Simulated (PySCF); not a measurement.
# Identify the compound

The spectra below were simulated for a compound C₉H₉FO₂.

1H NMR (300 MHz, computed): δ 8.39 (d, 1H), 8.12 (m, 1H), 7.77 (m, 1H), 7.53 (m, 1H), 4.46 (q, 2H), 1.55 (t, 3H).

13C{1H} NMR (computed): δ 172.6 (C), 171.3 (C), 137.5 (C), 135.3 (CH), 132.4 (CH), 126.2 (CH), 122.9 (CH), 64.6 (CH2), 16.0 (CH3).

- GIAO PBE0/pcSseg-1 shieldings
- GFN2-xTB geometry
- code: PySCF 2.14
- one conformer, non-relativistic Hamiltonian, isolated molecule, fast rotation and ring inversion assumed for equivalent nuclei

Chemical shifts δ = σref − σ; 1H, 13C against TMS, all at this level.

Question: What is the structure?

Answer: 
- The formula gives 5 degrees of unsaturation (1 ring in the answer).
- 9 carbon signals for 9 carbons: no two carbons are equivalent.
- Carbon types of the structure: 3 × C, 4 × CH, 1 × CH2, 1 × CH3, which accounts for all hydrogens.
- δC 172.6: aromatic carbon bearing fluorine; an ipso carbon deshielded by its heteroatom.
- δC 171.3: ester carbonyl carbon; lone-pair donation from the attached heteroatom keeps it upfield of a ketone carbonyl.
- δC 137.5: substituted aromatic carbon.
- δC 135.3, 132.4, 126.2, 122.9: aromatic CH.
- δC 64.6: sp3 CH2 bonded to O; pulled downfield by the heteroatom.
- δC 16.0: methyl carbon; saturated and bonded to C and H only.
- δH 4.46: hydrogen on an sp3 CH2 bonded to O; its carbon carries O, hence the downfield position.

Structure: SMILES CCOC(=O)c1cccc(F)c1.

This is the structure that produced the data.

Splittings by 19F in the carbon and heteronuclear signals aren't shown, as no couplings were computed. Shifts are as computed. Against solution values, carbons near 30 ppm lie about +3 ppm off and those near 130 ppm about +5 ppm. Of 1211 compounds with measured shifts, 218 miss one by over three times the rms of a fit or turn the order of signals round; such compounds aren't used in these exercises. Multiplicities follow the n + 1 count of equivalent neighbours, as no J values were calculated; m marks all less simple cases, F and P coupling included.

Run time: the PBE0/pcSseg-1 NMR shielding run behind this (21 atoms in its input) took 64 s of wall time on one thread (processor not recorded).
